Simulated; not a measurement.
Series: mixed sandwiches, spin qubits among them. Isolated molecules, 0 K electronic values unless said otherwise. Each species was relaxed from one start; no search for lower structures was made at this level. Multiplicities of some members were assumed. In the def2 sets, heavy atoms carry core potentials.

Method: the program with PBE0-D3(BJ)/def2-TZVP // r2SCAN-D4/def2-SVP.

| species | HOMO–LUMO gap (eV) | charge on the central atom (Mulliken) (e) | LUMO (eV) |
|---|---|---|---|
| CpV(C7H7) (trovacene) | – | 0.29 | – |
| CpTi(C7H7) (troticene) | 3.84 | 0.59 | -1.45 |
| CpCr(C7H7) | 4.55 | 0.21 | -0.40 |
| CpCo(C4H4) | 5.98 | 0.38 | -0.26 |
| CpSc(cot) | 5.16 | 0.73 | -0.63 |
| CpY(cot) | 5.26 | 0.85 | -0.46 |
| [CpFe(C6H6)]+ | 6.21 | 0.07 | -5.26 |
| CpFe(C6H6) | – | 0.37 | – |
